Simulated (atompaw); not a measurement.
Building the PAW (atompaw) potential for Se (PBE, scalar-relativistic).

selenium, PAW, made with atompaw 4.2.0.5 (PBE, scalar-relativistic). Core [Ar] 3d10, reference 4s2 4p2 (charge +2). Waves: 4s (bound): rc 1.75 bohr; 4s channel at 1.1 Ry: rc 1.75 bohr; 4p (bound): rc 1.75 bohr; 4p channel at -1.35 Ry: rc 1.75 bohr; 4d channel at 0.5 Ry: rc 1.45 bohr. Local part: bessel scheme, radius 1.35 bohr. Core correction: smooth core density matched at 1.20 bohr. Augmentation charge: sinc compensation charge, radius 1.40 bohr; PAW radius 1.75 bohr; waves and projectors: custom rrkj vanderbiltortho.

All-electron outer shells of the reference configuration (PBE, scalar-relativistic, ld1.x):

| shell | level (eV) | outermost node (bohr) | outermost maximum (bohr) |
| --- | --- | --- | --- |
| 4s | -37.63 | 0.70 | 1.47 |
| 4p | -25.46 | 0.73 | 1.69 |

(1) Estimate the cutoffs (Ry, on a coarse ladder) from which the occupation-weighted sum of valence levels, in a spherical-Bessel basis at the reference potential, stays within 10 and 1 mRy of its value at 400 Ry.

(2) Does the potential have ghost states?

(3) Is the overlap operator S = 1 + Σ q|β⟩⟨β| positive definite (Bessel basis up to 400 Ry)?

(4) Which valence shell sets the plane-wave cutoff?

## Answers

(1) 12 Ry and 25 Ry.

(2) No extra level below or beside the all-electron valence levels (s, p, d, f tested).

(3) Yes: its lowest eigenvalue is 0.45 (s channel).

(4) 4p: its level needs 15 Ry to come within 1 mRy, against 8 Ry for 4s.

The atompaw run behind this took 2.9 s (wall time) on one thread (processor not recorded).
